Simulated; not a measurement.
Problem. Md XXIV, 78 electrons, occupied as [Xe] 4f14 5d10. All-electron calculation, scalar-relativistic Kohn-Sham, PBEsol, spin-polarised, spherical densities, finite nucleus; Fermi nuclear charge, rms radius 5.89 fm (estimated from 0.836 A^(1/3) + 0.57 fm). Program: a radial shooting solver on a logarithmic mesh with Libxc functionals. Some entries of the table are withheld. Estimate them.

orbital,occ.,eigenvalue (eV),r(max) (bohr)
1s,2,-146723.5,0.006778
2s,2,-28921.05,0.04156
2p,6,-23253.98,0.03660
3s,2,(1),0.1185
3p,6,-6386.961,0.1237
3d,10,-5237.923,0.1016
4s,2,-2523.596,0.2624
4p,6,-2020.470,0.2850
4d,10,-1581.878,0.2871
4f,14,-1143.249,(2)
5s,2,-982.9064,0.5278
5p,6,-812.9416,0.5872
5d,10,-650.8882,0.6407

Solution. 
(1) 3s eigenvalue (eV): -7927.775
(2) 4f r(max) (bohr): 0.2443

Run time: the calculation behind this needed 0.27 s (wall time) on one thread (processor not recorded).
